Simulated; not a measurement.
Telling isomers of CH7OSSi+ apart by their spectra

These gas-phase data were calculated for one isomer of CH7OSSi+ at B3LYP-D3(BJ)/def2-SVP (harmonic, unscaled wavenumbers; equilibrium rotational constants with average atomic masses):

| Quantity | Value |
| --- | --- |
| rotational constants | 5.392, 2.879, 2.121 GHz |
| all wavenumbers above 1500 cm⁻¹ | 3851, 3139, 3121, 3031, 2653, 2633, 2334 |

Candidates:

(1) `C[Si@H](O)[SH2+]`, a singlet
(2) `C[Si@H]([OH2+])S`, a singlet

Problem. Which candidate do the data belong to?

Solution. Candidate (1). 1 mode lies between 3300 and 4000 cm⁻¹, one for each O–H bond, while (2) has 2.

The same quantities for all candidates:

```
     rotational constants (GHz)                     wavenumbers above 1500 cm⁻¹  E above the lowest, B3LYP-D3(BJ)/def2-SVP (kcal/mol)
(1)         5.392, 2.879, 2.121        3851, 3139, 3121, 3031, 2653, 2633, 2334                                                   1.0
(2)         5.379, 3.019, 2.209  3763, 3671, 3143, 3128, 3035, 2654, 2320, 1580                                                   0.0
```

Each candidate is one conformer. Programs: an electronic-structure code.

Cost: 4 timed runs behind this (inputs of 11 atoms) needed 21 s to 1.7 min of wall time each, on 2 threads of Arm Neoverse V1. Launch command: `dft run input.yaml --threads 2 --pin off --max-ram 4350MiB --events-out events.jsonl --progress --plain --runs-dir runs`. The hosts were shared, so the times are rough. The program was a development build.
